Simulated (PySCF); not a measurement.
A GIAO shielding run with PySCF 2.14 (density fitting, non-relativistic, gas phase) on `FC(F)(Cl)CCC[SiH3]`, C$_{4}$H$_{9}$ClF$_{2}$Si:

```
$ OMP_NUM_THREADS=1 python probes_run.py task.json out

{"job": {"kind": "nmr", "xc": "PBE0", "basis": "pcSseg-1"}, "charge": 0, "multiplicity": 1}
F     -3.705441    -0.464801     0.278054
C     -2.550383     0.109885     0.673929
F     -2.442168    -0.172649     1.986511
Cl    -2.744836     1.879949     0.509286
C     -1.373022    -0.422858    -0.114832
C     -0.043376     0.168139     0.356869
C      1.133952    -0.433220    -0.401253
Si     2.811720     0.269977     0.165837
H     -1.369696    -1.508720     0.015630
H     -1.544817    -0.201042    -1.169415
H      0.069817    -0.023030     1.425751
H     -0.061289     1.249207     0.211234
H      1.126066    -1.516705    -0.269867
H      0.999484    -0.252648    -1.469202
H      2.827259     1.715465    -0.063835
H      3.871072    -0.375467    -0.610015
H      2.988661    -0.009452     1.591478
```

Hardware: 1 thread of an Arm Neoverse V1, shared host. The job also computes population analyses, field gradients.

Task: How large is the calculation?

Result: 82 electrons, 195 basis functions and 1058 auxiliary functions.

Task: How long does it take, and how much memory does it need?

Result: 37 s of wall time, with 14 SCF cycles and 5 response iterations; peak memory 0.85 GiB. Times on a shared host scatter by some tens of per cent.
